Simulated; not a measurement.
The numbers below are computed, except where a source is named.
Task: Ionisation of neutral berkelium, [Rn] 5f9 7s2, to Bk+, [Rn] 5f9 7s1, under several functionals. Scalar-relativistic Kohn-Sham, spin-unpolarised, spherical densities, point nucleus; a radial shooting solver on a logarithmic mesh with Libxc functionals. Known Delta-SCF values: AM05 6.489 eV; BLYP 6.511 eV. What does exchange-only LDA give, and what is its highest occupied eigenvalue?

Result: 5.888 eV by Delta-SCF; the 5f eigenvalue is -2.474 eV. NIST: 6.198 eV (measured).

Beside tabulated values, note that spin-unpolarised runs miss the spin-polarisation part of the exchange energy of open shells, and scalar-relativistic runs lack spin-orbit coupling.

Timing: 6 timed runs behind this needed 0.19 to 0.21 s of wall time each (median 0.2 s), on one thread (processor not recorded).
